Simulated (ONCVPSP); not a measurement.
# Before and after: ONCV potential for lawrencium

```json
{
 "Element": "Lr (Z = 103)",
 "Generator": "ONCVPSP 4.0.1",
 "Type": "optimised norm-conserving Vanderbilt (ONCV)",
 "Functional": "LDA (Perdew-Wang 92)",
 "Relativity": "scalar-relativistic",
 "Frozen core": "[Xe] 4f14 5d10",
 "Valence charge": "25",
 "Reference configuration": "5f14 6s2 6p6 7s2 (charge +1)",
 "Partial waves": "6s+7s: rc 2.15 bohr, ncon 5, nbas 9, qcut 4.9 1/bohr, 3 projectors, debl 0.6 Ha; 6p: rc 1.70 bohr, ncon 4, nbas 8, qcut 4.2 1/bohr, 2 projectors, debl 2 Ha; d scattering state at 0.08 Ha: rc 2.30 bohr, ncon 4, nbas 8, qcut 3.6 1/bohr, 2 projectors, debl 2.2 Ha; 5f: rc 1.40 bohr, ncon 4, nbas 8, qcut 12.9 1/bohr, 2 projectors, debl 3 Ha",
 "Local potential": "polynomial inside 1.30 bohr (lpopt 4, dvloc0 -1 Ha)",
 "Core correction": "polynomial model core, fcfact 0.2"
}
```

In the d channel the program set the typed energies aside and used 0.050, 2.250 Ha.

Change: p: rc 1.14; local potential polynomial inside 1.14 bohr (lpopt 4, dvloc0 -1 Ha).

Cutoffs: the cutoffs (Ha) at which the residual kinetic energy of the hardest occupied pseudo-wave falls to 1 and 0.1 mHa per electron; they do not see the model core or the augmentation charge, which bear on the density cutoff. Errors are all-electron minus pseudo energies relative to the spin-unpolarised reference configuration.

Task: What does the change do?

Result: The potential gets harder (65 Ha and 72 Ha → 130 Ha and 166 Ha); the errors of the 4 common tests hardly move; neither file shows a bound ghost. A smaller radius makes the pseudo-wave follow the all-electron one further in, where it bends more sharply, so more plane waves are needed.

```csv
quantity,base,changed
"cutoff, loose",65 Ha,130 Ha
"cutoff, tight",72 Ha,166 Ha
loose cutoff by channel,"s 10 Ha, p 57 Ha, f 65 Ha","s 10 Ha, p 130 Ha, f 65 Ha"
bound ghosts,none,none
GHOST(+) flags under 300 eV,s at 219.3 eV,"p at 134.7 eV, s at 134.7 eV"
"error for 5f14 6s2 6p6 7s2 7p1, meV [ΔE -3.98 eV]",+2.5,+2.5
"error for 5f14 6s2 6p6 7s1, meV [ΔE 15.17 eV]",-9.8,-9.8
"error for 5f14 6s2 6p6 7s0, meV [ΔE 37.36 eV]",-26,-26
"error for 5f14 6s2 6p6 6d0.5 7s1.5 7p1, meV [ΔE -2.17 eV]",-2.1,-2.3
s: phases at 2.18 bohr within 0.05 rad from the reference energy up to (Ha; the scan ends near 5),to the end of the scan,4.9
d: phases at 2.33 bohr within 0.05 rad from the reference energy up to (Ha; the scan ends near 5),to the end of the scan,to the end of the scan
f: phases at 1.42 bohr within 0.05 rad from the reference energy up to (Ha; the scan ends near 5),to the end of the scan,to the end of the scan
"rms error of d²Exc/dni dnj with the model core, mHa",1.64,1.59
```

Time and hardware: of two timed runs behind this, the shorter took 5.6 s of wall time and the longer 5.7 s, on one thread (processor not recorded).
